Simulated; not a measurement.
Ce, 58 electrons, occupied as [Xe] 4f1 5d1 6s2.

Calculated with a radial shooting solver on a logarithmic mesh with Libxc functionals: scalar-relativistic Kohn-Sham, PBE, spin-polarised, spherical densities, finite nucleus; open shells are filled with parallel spins first (spin-orbit coupling, left out, can overturn this in heavy ions); Fermi nuclear charge, rms radius 4.8771 fm.

Energy parts (hartree):
part                       energy
total                  -8860.0509
kinetic                 9389.9483
electron-nucleus      -21461.0505
Hartree                 3420.2562
exchange-correlation    -209.2048

Orbitals (lengths in bohr, moments of r in powers of bohr):
orbital  occ.  eigenvalue (hartree)   <1/r>      <r^4>
1s up       1             -1479.763   63.34  1.776e-06
1s down     1             -1479.763   63.34  1.776e-06
2s up       1             -236.9354   14.60  0.0002931
2s down     1             -236.9344   14.60  0.0002931
2p up       3             -212.2108   13.83  0.0002145
2p down     3             -212.2101   13.83  0.0002145
3s up       1             -51.02313   5.300    0.01191
3s down     1             -51.01358   5.300    0.01190
3p up       3             -43.15852   5.018    0.01245
3p down     3             -43.14895   5.019    0.01244
3d up       5             -31.98325   4.760    0.01034
3d down     5             -31.97539   4.760    0.01033
4s up       1             -10.33523   2.211     0.3051
4s down     1             -10.30682   2.211     0.3049
4p up       3              -7.76791   2.039     0.4004
4p down     3              -7.73928   2.039     0.4002
4d up       5              -4.07204   1.778     0.6714
4d down     5              -4.04297   1.778     0.6710
4f up       1              -0.20988   1.208      7.887
4f down     0              -0.18033   1.207      8.302
5s up       1              -1.50323  0.8720      9.845
5s down     1              -1.47449  0.8719      9.854
5p up       3              -0.86532  0.7432      18.95
5p down     3              -0.83679  0.7429      19.09
5d up       1              -0.12225  0.4541      207.3
5d down     0              -0.09936  0.4412      258.6
6s up       1              -0.14326  0.2927      677.4
6s down     1              -0.12999  0.2839      767.9

The highest occupied level is 5d up at -3.326 eV. The configuration is held as typed, so some empty levels lie below it. Summed over all electrons, <r^2> = 93.08 bohr^2, which gives a Langevin (diamagnetic) susceptibility term of -73.7 x 10^-6 cm^3/mol. Spin moment in Bohr magnetons: 2. The electron density at the nucleus is 3.977e+05 e/bohr^3 (large components only). The spin density at the nucleus is 0.146 e/bohr^3 (1s 0.007, 2s -0.138, 3s -1.274, 4s -0.108, 5s 0.128, 6s 1.531). The density falls to 0.001 e/bohr^3 at r = 5.43 bohr.

Timing: the run behind this needed 7.6 s of wall time on one thread (processor not recorded).
